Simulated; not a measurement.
**Strength of the C–H bond: GeH2(CH3)2 → GeH2(CH2)(CH3) + H**

Species: GeH2(CH3)2, singlet; GeH2(CH2)(CH3), doublet; H atom, doublet. 

Shapes, held fixed at every level: PBE0-D4/def2-TZVP. Flexible molecules stand in one conformer, not always the lowest. Programs: an electronic-structure code. The zero-point and thermal change to 298 K, harmonic and unscaled (PBE0-D4/def2-TZVP), is -29.9 kJ/mol.

```json
{"level": "HF/def2-TZVPP", "kind": "Hartree–Fock", "ΔH(298 K) (kJ/mol)": "+314.4", "less CCSD(T)/def2-TZVPP": "-109.6", "core time (sum over the molecules)": "–"}
{"level": "r2SCAN0-D4/def2-TZVPP", "kind": "global hybrid", "ΔH(298 K) (kJ/mol)": "+408.4", "less CCSD(T)/def2-TZVPP": "-15.6", "core time (sum over the molecules)": "42 s"}
{"level": "wB97X-V/def2-TZVPP", "kind": "range-separated hybrid", "ΔH(298 K) (kJ/mol)": "+427.1", "less CCSD(T)/def2-TZVPP": "+3.1", "core time (sum over the molecules)": "63 s"}
{"level": "B2PLYP/def2-TZVPP", "kind": "double hybrid", "ΔH(298 K) (kJ/mol)": "+422.0", "less CCSD(T)/def2-TZVPP": "-2.0", "core time (sum over the molecules)": "38 s"}
{"level": "CCSD(T)/def2-SVP", "kind": "coupled cluster or CI", "ΔH(298 K) (kJ/mol)": "+413.8", "less CCSD(T)/def2-TZVPP": "-10.2", "core time (sum over the molecules)": "57 s"}
{"level": "CCSD/def2-TZVPP", "kind": "coupled cluster or CI", "ΔH(298 K) (kJ/mol)": "+419.6", "less CCSD(T)/def2-TZVPP": "-4.4", "core time (sum over the molecules)": "–"}
{"level": "CCSD(T)/def2-TZVPP", "kind": "coupled cluster or CI", "ΔH(298 K) (kJ/mol)": "+424.0", "less CCSD(T)/def2-TZVPP": "0.0", "core time (sum over the molecules)": "16 min"}
```

The highest level, CCSD(T)/def2-TZVPP, gives ΔH(298 K) = +424.0 kJ/mol; the levels span +314.4 to +427.1. The column of differences is taken from that level and isn't an error. Hartree–Fock misses the correlation of the pair that is broken and comes out low. No measured value is set beside it here. Open shells run unrestricted unless RO is named. Relativity is left out for Ge unless named. Correlated rows may include outer-core shells of Ge, which these sets cover unevenly. Core time is wall time times threads, on shared x86 and Arm servers, and rough.

Run times: 17 timed runs behind this (inputs of 10 to 11 atoms) took 3.9 s to 7 min of wall time each (median 9 s), on 2 to 4 threads of Arm Neoverse V1 or Intel Xeon Platinum 8488C (where recorded), plus one NVIDIA H100 GPU for one of the runs. For example: r2SCAN0-D4/def2-TZVPP single point (3 runs), 4.9 to 9 s each on 2 to 4 threads; CCSD(T)/def2-TZVPP single point (3 runs), 7.5 s to 7 min each on 2 to 4 threads, plus one NVIDIA H100 GPU for one of the runs. This isn't a like-for-like benchmark. Some hosts and some GPUs were shared, so the times are rough. The program was a development build.
